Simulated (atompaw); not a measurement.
Cutoff test, Ac (Z = 89), PAW (atompaw)

atompaw 4.2.0.5 input, output lines left out:

```
Ac 89
GGA-PBESOL scalarrelativistic loggrid 2001 logderivrange -5 5 251
7 7 6 4 0 0
7 1 0
6 2 1
0 0 0
c
c
c
c
c
v
v
c
c
c
c
v
v
c
c
c
v
c
3
3.00 2.90 2.00 1.75
n
n
y
4.55
n
y
0.05
y
1.35
n
custom polynom2 7 10 vanderbiltortho besselshape
4 0.5 troulliermartins
1.85
3.00
3.00
3.00
3.00
3.00
3.00
3.00
```

The pseudo-atom Hamiltonian at the reference potential is diagonalised in spherical Bessel functions j_l(qr) that vanish at 20 bohr, with q² up to the cutoff. All-electron valence levels (Ry): 6s -2.9876, 7s -0.2921, 6p -1.4802, 7p -0.0856, 6d -0.1668.

Q: How do the lowest levels (Ry) of each channel move with the cutoff, and are there ghosts?

A:

```json
{"cutoff (Ry)": "8", "s #1": "-2.9765", "s #2": "-0.2917", "s #3": "0.0019", "s #4": "0.1204", "p #1": "-1.4666", "p #2": "-0.0840", "p #3": "0.0503", "p #4": "0.1896", "d #1": "-0.1584", "f #1": "0.0261", "Σ f·Δε (mRy)": "113.3"}
{"cutoff (Ry)": "12", "s #1": "-2.9834", "s #2": "-0.2919", "s #3": "0.0015", "s #4": "0.1188", "p #1": "-1.4772", "p #2": "-0.0852", "p #3": "0.0499", "p #4": "0.1890", "d #1": "-0.1657", "f #1": "0.0121", "Σ f·Δε (mRy)": "28.2"}
{"cutoff (Ry)": "18", "s #1": "-2.9873", "s #2": "-1.0524", "s #3": "-0.2919", "s #4": "0.0022", "p #1": "-1.4790", "p #2": "-0.0854", "p #3": "0.0499", "p #4": "0.1888", "d #1": "-0.1662", "f #1": "0.0030", "Σ f·Δε (mRy)": "9.1"}
{"cutoff (Ry)": "30", "s #1": "-2.9875", "s #2": "-2.4723", "s #3": "-0.2921", "s #4": "0.0018", "p #1": "-1.4800", "p #2": "-0.3922", "p #3": "-0.0855", "p #4": "0.0498", "d #1": "-0.1667", "f #1": "0.0011", "Σ f·Δε (mRy)": "1.8"}
{"cutoff (Ry)": "40", "s #1": "-2.9876", "s #2": "-2.8713", "s #3": "-0.2921", "s #4": "0.0018", "p #1": "-1.4801", "p #2": "-0.8010", "p #3": "-0.0855", "p #4": "0.0498", "d #1": "-0.1668", "f #1": "0.0008", "Σ f·Δε (mRy)": "0.9"}
{"cutoff (Ry)": "50", "s #1": "-2.9876", "s #2": "-2.9147", "s #3": "-0.2921", "s #4": "0.0018", "p #1": "-1.4802", "p #2": "-0.9056", "p #3": "-0.0855", "p #4": "0.0498", "d #1": "-0.1668", "f #1": "0.0007", "Σ f·Δε (mRy)": "0.5"}
{"cutoff (Ry)": "400", "s #1": "-2.9876", "s #2": "-2.9176", "s #3": "-0.2921", "s #4": "0.0018", "p #1": "-1.4802", "p #2": "-0.9127", "p #3": "-0.0855", "p #4": "0.0498", "d #1": "-0.1668", "f #1": "0.0005", "Σ f·Δε (mRy)": "0.0"}
```

Result: ghost states, extra bound levels that the all-electron valence spectrum of the same l lacks: s at -39.7 eV, p at -12.4 eV (a true bound ghost makes a file unfit for plane-wave use); 10 mRy is reached at 18 Ry and 1 mRy at 40 Ry.

The atompaw run behind this took 43 s of wall time on one thread (processor not recorded).
